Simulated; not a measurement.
Ideal-gas functions of `FC(F)(F)Br` at 800 K and 1 bar, from a frequency run at PBE0-D4/def2-TZVP.

Molar mass 148.91 g/mol, point group C3v (symmetry number 3), electronic degeneracy 1, moments of inertia 87.654, 242.826, 242.826 u Å². Harmonic wavenumbers (cm⁻¹, unscaled): 305, 305, 352, 553, 553, 772, 1095, 1237, 1237.

Use S(trans) = R[1.5 ln M + 2.5 ln T − 1.1517]; rotational temperatures θ = 24.2544 K / I; S(rot) = R[ln(√π/σ · √(T³/θAθBθC)) + 1.5]; for each mode x = 1.438777 ν̃/T, S = R[x/(eˣ − 1) − ln(1 − e⁻ˣ)] and H = RT x/(eˣ − 1); 1 cm⁻¹ = 0.0119627 kJ/mol; R = 8.31446 J/(mol·K).

Problem. By hand: the entropy, in J/(mol·K).

Solution. Translation 191.8. Rotation: θ = 0.2767, 0.0999, 0.0999 K, giving 116.0. Vibration, mode by mode: 13.41, 13.41, 12.25, 8.69, 8.69, 6.22, 3.91, 3.19, 3.19, in all 73.0. Electronic 0.0. Sum 380.8 J/(mol·K).

Problem. By hand: H − E and G − E in kJ/mol, counted from the electronic energy.

Solution. Zero-point energy ½ × 6409 × 0.0119627 = 38.3; thermal vibration 31.3; translation, rotation and pV give 4 RT = 26.6. H − E = 96.2 kJ/mol, and G − E = 96.2 − 800 × 380.8/1000 = -208.4 kJ/mol.

Vibration gives 19 % of the entropy.

Wall-clock times of runs on this molecule (5 atoms): PBE0-D4/def2-TZVP relaxation, 11 s; PBE0-D4/def2-TZVP vibrational analysis, 26 s. They ran on 4 threads of Arm Neoverse V2. The hosts were shared with other jobs. The program was a development build.
